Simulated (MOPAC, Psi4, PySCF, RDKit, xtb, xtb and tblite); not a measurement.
Two geometries of SMILES COC(=O)CC[SiH3] (C4H10O2Si), singlet, relaxed at GFN2-xTB with one dihedral held; other torsions can differ between them too.

Structure A

```
17

C     -2.8414     0.7475    -0.5069
O     -1.8281    -0.2063    -0.7820
C     -0.6343    -0.0042    -0.2053
O     -0.4105     0.9097     0.5423
C      0.3461    -1.0606    -0.6368
C      0.5378    -1.0378    -2.1537
Si    -1.0584    -1.3328    -3.1572
H     -3.7290     0.4103    -1.0356
H     -2.5388     1.7363    -0.8580
H     -3.0286     0.7991     0.5677
H      1.2895    -0.8835    -0.1161
H     -0.0482    -2.0328    -0.3337
H      0.9807    -0.0818    -2.4382
H      1.2729    -1.8025    -2.4088
H     -1.7740    -0.0893    -3.4367
H     -0.6183    -1.8772    -4.4496
H     -1.9024    -2.3279    -2.5012
```

Structure B

```
17

C      2.8553     0.6979    -0.6391
O      1.8474    -0.2964    -0.7827
C      0.6452     0.0041    -0.2913
O      0.3972     1.0496     0.2574
C     -0.3627    -1.0834    -0.5273
C     -1.5329    -0.9454     0.4354
Si    -2.2097     0.8417     0.5427
H      3.7502     0.2914    -1.1029
H      2.5499     1.6211    -1.1354
H      3.0316     0.9081     0.4175
H      0.1344    -2.0537    -0.4586
H     -0.7121    -0.9660    -1.5578
H     -1.2146    -1.2672     1.4276
H     -2.3208    -1.6304     0.1244
H     -1.7138     1.5716     1.7003
H     -3.6630     0.6710     0.7344
H     -2.0425     1.5337    -0.7338
```

**Question.** Which is lower in energy at the level B3LYP-D3(BJ)/def2-SVP // GFN2-xTB (Psi4 1.11), and by how much?

**Answer.** B is lower, by 1.96 kJ/mol (dihedral O2–C3–C5–C6: 60° in A, 160° in B).

E(B) − E(A) in kJ/mol at the other levels, on the same two geometries: GFN2-xTB (xtb and tblite) -3.72; MMFF94 // GFN2-xTB (RDKit) 15.75; B3LYP/def2-SVP // GFN2-xTB (Psi4) -4.49; PBE/def2-SVP // GFN2-xTB (Psi4) -5.92; PBE-D3(BJ)/def2-SVP // GFN2-xTB (Psi4) -4.28; UFF // GFN2-xTB (RDKit) 33.23; PM7, restricted, heats of formation // GFN2-xTB (MOPAC) 2.88; PM6, restricted, heats of formation // GFN2-xTB (MOPAC) 1.10; GFN1-xTB // GFN2-xTB (xtb) -20.40; restricted B3LYP/6-31G*, spherical d, density fitting // GFN2-xTB (PySCF) -6.15; restricted MP2 (frozen core)/6-31G*, spherical d // GFN2-xTB (PySCF) -2.76; restricted Hartree-Fock/3-21G // GFN2-xTB (PySCF) -0.83.
